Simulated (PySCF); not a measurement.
PySCF 2.14 calculation with σ from GIAO-PBE0/pcSseg-1 and structure optimised with GFN2-xTB; equivalent nuclei averaged, isolated molecule, no relativistic terms, one conformer.

δ = σ(ref) − σ, references computed at the same level: TMS for ¹H (σref 31.72), ¹³C (σref 186.93). Acid and N–H amide carbonyl carbons lie up to 10 ppm further downfield in solution (hydrogen bonding). Shifts are as computed. Against solution values, carbons near 30 ppm lie about +3 ppm off and those near 130 ppm about +5 ppm (rms about the fit 2.1 ppm; single classes can miss by 10 ppm). Of 1328 compounds with measured shifts, 309 miss one by over three times the rms of a fit or turn the order of signals round; such compounds aren't used in these exercises. Signals without a measured value on file couldn't be tested in this way; 1H shifts scatter by 0.2 ppm about their fit, and single ones miss by 0.5 ppm. OH and NH positions are gas-phase values without hydrogen bonding to other molecules.

Task: Order these molecules by the shift of their most deshielded carbon-bound hydrogen, lowest δ first.
A. C=C/C=N\C
B. Cc1ccpc(C#N)c1
C. CC(=O)NC1=CC1
D. C[C@@H]1C[SiH2][C@H]1F
E. N[C@@H]1[C@H]2C[C@@H]12

Result: E (1.71 ppm, hydrogen on a three-membered-ring carbon), D (4.79 ppm, hydrogen on an sp3 CH bonded to F and Si), C (5.97 ppm, hydrogen on a β carbon of an enol-ether or enamine type C=C), A (8.03 ppm, hydrogen on a C=N carbon), B (9.26 ppm, hydrogen on a ring CH next to a ring phosphorus).

Task: Order these molecules by the shift of their most shielded carbon, lowest δ first.
A. Cc1ccpc(C#N)c1
B. N[C@@H]1[C@H]2C[C@@H]12
C. C=C/C=N\C
D. CC(=O)NC1=CC1

Result: B (3.9 ppm, three-membered-ring carbon), D (9.9 ppm, three-membered-ring carbon), A (26.3 ppm, methyl carbon on an aromatic ring), C (39.2 ppm, methyl carbon bonded to N).

Task: How many ¹³C and ¹H signals does each give (equivalence by symmetry and fast rotation, but not about amide C–N or C=N bonds)? `Cc1ccpc(C#N)c1`, `N[C@@H]1[C@H]2C[C@@H]12`, `C=C/C=N\C`, `CC(=O)NC1=CC1`, `C[C@@H]1C[SiH2][C@H]1F`

Result: Cc1ccpc(C#N)c1: 7 C, 4 H; N[C@@H]1[C@H]2C[C@@H]12: 3 C, 5 H; C=C/C=N\C: 4 C, 5 H; CC(=O)NC1=CC1: 5 C, 4 H; C[C@@H]1C[SiH2][C@H]1F: 4 C, 7 H.

Timing: 5 timed runs behind this (PBE0/pcSseg-1 NMR shielding; inputs of 12 to 15 atoms) took 7.6 to 77 s of wall time each (median 17 s), on one thread of Arm Neoverse V1 (where recorded). Some hosts were shared with other jobs, which can slow a run.
